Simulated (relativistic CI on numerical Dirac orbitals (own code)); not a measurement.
**Inner-shell lines of Ta XLII**

Computed by Dirac-Coulomb-Breit CI, orbitals from a KLI potential per configuration, QED by a radiative potential, unscaled Slater integrals (own radial code, finite nucleus).

CI space (outside the closed core 2s2 2p6 3s2 3p6 3d10): 1s2 4s2 4p2, 1s 4s2 4p3, 1s 4s2 4p2 5p, 1s 4s 4p3 5p, 1s 4s 4p4, 1s2 4s 4p3. Levels of other configurations are missing.

The table holds the strongest lines. The upper levels have an inner-shell vacancy. Auger decay, open to those above the ionisation limit, is not computed, and radiative decays to configurations outside the model are missing too. Absolute energies can be off by a few tenths of a per cent, so close lines can change order. LS names give the leading component, which can be well under half, for lower levels too. Brackets number the levels in order of energy.

```
 E (eV)                      Upper                 Lower   A (s⁻¹)  gA (s⁻¹)
67293.2      1s 4s2 4p3 5S°_2 [18]  1s2 4s2 4p2 3P_2 [4]  3.50e+14  1.75e+15
67293.3      1s 4s2 4p3 3P°_2 [16]  1s2 4s2 4p2 1D_2 [3]  4.13e+14  2.06e+15
67296.1      1s 4s2 4p3 3S°_1 [19]  1s2 4s2 4p2 3P_2 [4]  6.22e+14  1.87e+15
67296.6      1s 4s2 4p3 1P°_1 [17]  1s2 4s2 4p2 1D_2 [3]  7.82e+14  2.34e+15
67297.2      1s 4s2 4p3 3P°_1 [22]  1s2 4s2 4p2 1S_0 [6]  5.97e+14  1.79e+15
67297.9      1s 4s2 4p3 3P°_2 [16]  1s2 4s2 4p2 3P_1 [2]  4.27e+14  2.14e+15
67298.2      1s 4s2 4p3 3D°_3 [20]  1s2 4s2 4p2 3P_2 [4]  5.74e+14  4.02e+15
67303.2      1s 4s2 4p3 1D°_2 [21]  1s2 4s2 4p2 3P_2 [4]  2.73e+14  1.37e+15
67382.4        1s 4s 4p4 5P_3 [24]  1s2 4s 4p3 3P°_2 [5]  4.21e+14  2.95e+15
67385.9      1s 4s2 4p3 1P°_1 [17]  1s2 4s2 4p2 3P_0 [1]  1.25e+15  3.75e+15
67386.5      1s 4s2 4p3 3D°_3 [20]  1s2 4s2 4p2 1D_2 [3]  3.47e+14  2.43e+15
67389.0      1s 4s2 4p3 1P°_1 [27]  1s2 4s2 4p2 1S_0 [6]  6.38e+14  1.91e+15
67389.1      1s 4s2 4p3 3S°_1 [19]  1s2 4s2 4p2 3P_1 [2]  1.53e+15  4.59e+15
67391.0        1s 4s 4p4 3P_2 [25]  1s2 4s 4p3 3P°_2 [5]  1.54e+15  7.72e+15
67391.6      1s 4s2 4p3 1D°_2 [21]  1s2 4s2 4p2 1D_2 [3]  1.47e+15  7.36e+15
67395.5      1s 4s2 4p3 3P°_1 [22]  1s2 4s2 4p2 1D_2 [3]  7.89e+14  2.37e+15
67395.9      1s 4s2 4p3 3P°_2 [26]  1s2 4s2 4p2 3P_2 [4]  9.93e+14  4.96e+15
67396.2      1s 4s2 4p3 1D°_2 [21]  1s2 4s2 4p2 3P_1 [2]  2.88e+14  1.44e+15
67398.9      1s 4s2 4p3 1P°_1 [27]  1s2 4s2 4p2 3P_2 [4]  1.52e+15  4.55e+15
67401.8        1s 4s 4p4 3S_1 [28]  1s2 4s 4p3 3P°_2 [5]  8.19e+14  2.46e+15
68145.0     1s 4s 4p3 5p 5P_3 [69]  1s2 4s 4p3 3P°_2 [5]  2.40e+14  1.68e+15
68150.5   1s 4s2 4p2 5p 3D°_3 [49]  1s2 4s2 4p2 1D_2 [3]  2.50e+14  1.75e+15
68159.7   1s 4s2 4p2 5p 3D°_3 [73]  1s2 4s2 4p2 3P_2 [4]  2.56e+14  1.79e+15
68189.4     1s 4s 4p3 5p 5P_2 [83]  1s2 4s 4p3 3P°_2 [5]  2.83e+14  1.41e+15
68190.8     1s 4s 4p3 5p 5P_3 [84]  1s2 4s 4p3 3P°_2 [5]  3.35e+14  2.34e+15
68193.0   1s 4s2 4p2 5p 3D°_1 [45]  1s2 4s2 4p2 3P_0 [1]  5.78e+14  1.73e+15
68193.3     1s 4s 4p3 5p 5P_1 [85]  1s2 4s 4p3 3P°_2 [5]  5.62e+14  1.69e+15
68195.7     1s 4s 4p3 5p 5P_3 [86]  1s2 4s 4p3 3P°_2 [5]  2.43e+14  1.70e+15
68196.5   1s 4s2 4p2 5p 3D°_2 [56]  1s2 4s2 4p2 3P_1 [2]  3.82e+14  1.91e+15
68197.0   1s 4s2 4p2 5p 3D°_3 [62]  1s2 4s2 4p2 1D_2 [3]  3.23e+14  2.26e+15
68198.7   1s 4s2 4p2 5p 3D°_3 [64]  1s2 4s2 4p2 1D_2 [3]  2.56e+14  1.79e+15
68201.6   1s 4s2 4p2 5p 3D°_2 [65]  1s2 4s2 4p2 1D_2 [3]  2.99e+14  1.49e+15
68202.3   1s 4s2 4p2 5p 3P°_2 [93]  1s2 4s2 4p2 3P_2 [4]  4.62e+14  2.31e+15
68203.1   1s 4s2 4p2 5p 3D°_3 [95]  1s2 4s2 4p2 3P_2 [4]  4.32e+14  3.03e+15
68203.3  1s 4s2 4p2 5p 1P°_1 [102]  1s2 4s2 4p2 1S_0 [6]  5.58e+14  1.67e+15
```

Run time: the run behind this took 0.79 s (wall time) on one thread (processor not recorded).
